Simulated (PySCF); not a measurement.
[Mn(NCH)6]2+ holds Mn(II), d5, at total charge +2. The structure is a PBE0-D3(BJ)/def2-SVP, IEF-PCM water geometry optimised for multiplicity 6; coordination octahedral, point group C1, metal–donor distances 2.23 Å.

```
19

Mn    0.0000    0.0000    0.0000
N     0.0009    2.2303   -0.0030
C     0.0179    3.3791    0.0055
H     0.0356    4.4662    0.0143
N    -0.0023   -2.2298   -0.0012
C    -0.0036   -3.3788    0.0029
H    -0.0053   -4.4660    0.0093
N    -0.0018   -0.0039    2.2279
C     0.0108   -0.0302    3.3764
H     0.0230   -0.0588    4.4634
N    -0.0023   -0.0021   -2.2298
C     0.0104    0.0003   -3.3786
H     0.0231    0.0023   -4.4658
N     2.2293    0.0033   -0.0048
C     3.3781    0.0151   -0.0160
H     4.4652    0.0280   -0.0270
N    -2.2321    0.0001   -0.0054
C    -3.3811   -0.0047   -0.0113
H    -4.4685   -0.0086   -0.0186
```

Method (PySCF 2.14, density fitting): CASSCF(5,5) with orbitals averaged over all microstates of the shell, strongly contracted NEVPT2 on the averaged canonical orbitals; basis x2c-TZVPall on the metal, x2c-SVPall elsewhere; spin-free X2C; IEF-PCM water; spin-orbit coupling by state interaction with the mean-field operator over all roots.

(1) Which term lies lowest, and with what spin?

(2) Which is the lowest state of another spin?

(3) Give the fitted ligand-field and repulsion parameters.

(4) What are the magnetic parameters?

Gaps between spin states lean to high spin in this active space.

The job took 54 s on one thread of Arm Neoverse V2 (shared host), with 246 basis functions and a peak of 1.1 GiB, launched as `OMP_NUM_THREADS=1 python lf_run.py task.json out`.

Results:

(1) 6A1g-like (S = 5/2, orbital degeneracy 1), with 3.0 electrons in the lower (t2g-type) set and 2.0 in the upper (eg-type) set, by NEVPT2.

(2) 4T1g-like at 19949 cm⁻¹ by NEVPT2; CASSCF alone puts it at 24919 cm⁻¹ above the same ground state.

(3) At CASSCF level (the NEVPT2 levels don't fit a ligand-field model well): orbital energies 0, 4, 6, 8141, 8171 cm⁻¹; 10Dq = 8152 cm⁻¹ (difference of the means of the two sets); B = 1064 cm⁻¹; C = 3956 cm⁻¹; B over its free-ion value at the same level 0.957; rms of the fit 178 cm⁻¹; ζ = 311 cm⁻¹ (free ion 317).

(4) The ground multiplet follows a spin Hamiltonian with S = 5/2, g = 2.002, 2.002, 2.002, D = 0 (spin-orbit part alone); the lowest levels hold 100 % of the spin-free ground state. μeff is 5.92 μB at 300 K and 5.92 μB at 10 K; the spin-only value is 5.92 μB.
